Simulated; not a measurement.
Program: an electronic-structure code.

The input (input.yaml):

```yaml
crystal:
  lattice:
    - [6.36, 0.0, 0.0]
    - [-3.18, 5.507922, 0.0]
    - [0.0, 0.0, 15.15]
  atoms:
    - { symbol: Mo, position: [-0.00294141, -0.03482451, 0.16520007] }
    - { symbol: S, position: [0.33011049, 0.13113912, 0.26650157] }
    - { symbol: S, position: [0.33090934, 0.13251302, 0.06430288] }
    - { symbol: Mo, position: [-0.00293293, 0.46532724, 0.16520734] }
    - { symbol: S, position: [0.33012754, 0.63239285, 0.26651799] }
    - { symbol: S, position: [0.33090389, 0.63182484, 0.06429931] }
    - { symbol: Mo, position: [0.49750251, -0.03454097, 0.1652457] }
    - { symbol: S, position: [0.83072885, 0.1320704, 0.26651718] }
    - { symbol: S, position: [0.83061184, 0.13202858, 0.06409732] }
    - { symbol: Mo, position: [0.49736399, 0.46539633, 0.16583576] }
    - { symbol: S, position: [0.83120021, 0.63233587, 0.26667805] }
    - { symbol: S, position: [0.82994877, 0.63169173, 0.06421939] }
    - { symbol: C, position: [0.42477291, 0.42819859, 0.43692309] }
    - { symbol: O, position: [0.27255959, 0.3520209, 0.48670524] }
basis:
  ecutwfc: 420.0
kpoints:
  mp_grid: { grid: [3, 3, 1] }
hamiltonian:
  xc: lda
scf:
  occupations: { method: gaussian, width: 0.05 }
  lower_state_search: "off"
  max_iter: 98
neb:
  images: 0
  f_tol: 0.05
  initial_path: idpp
  max_iterations: 8
  spring: 2.0
  final_atoms:
    - { symbol: Mo, position: [0.00197584, -0.00196221, 0.15432122] }
    - { symbol: S, position: [0.33566841, 0.1643316, 0.25525268] }
    - { symbol: S, position: [0.33522668, 0.16477333, 0.0530619] }
    - { symbol: Mo, position: [0.00199408, 0.49800589, 0.15433285] }
    - { symbol: S, position: [0.33548825, 0.6651676, 0.25540677] }
    - { symbol: S, position: [0.33516984, 0.66435029, 0.05305737] }
    - { symbol: Mo, position: [0.50208812, -0.00208809, 0.15402642] }
    - { symbol: S, position: [0.83483241, 0.16451176, 0.25540677] }
    - { symbol: S, position: [0.83564972, 0.16483017, 0.05305737] }
    - { symbol: Mo, position: [0.50196222, 0.49802415, 0.15432122] }
    - { symbol: S, position: [0.83532111, 0.6646789, 0.25556731] }
    - { symbol: S, position: [0.83530904, 0.66469097, 0.05320172] }
    - { symbol: C, position: [0.24715948, 0.25284052, 0.45780531] }
    - { symbol: O, position: [0.14548842, 0.35451157, 0.4495969] }
  order_check: true
```

Run as:

```bash
$ dft run input.yaml --threads 2 --pin off --max-ram 5120MiB --backend cpu --events-out ev --progress --plain --runs-dir out
```

Task: What happens when this is run?

Result: The program refused the input.

```
Error: invalid value for `neb.images`: must be ≥ 1; got 0
```

Cost: the LDA path search behind this (14 atoms in its input) lasted 0.02 s of wall time on 2 threads of Intel Xeon Platinum 8488C (Sapphire Rapids). The host was shared, so the time is rough. The program was a development build.
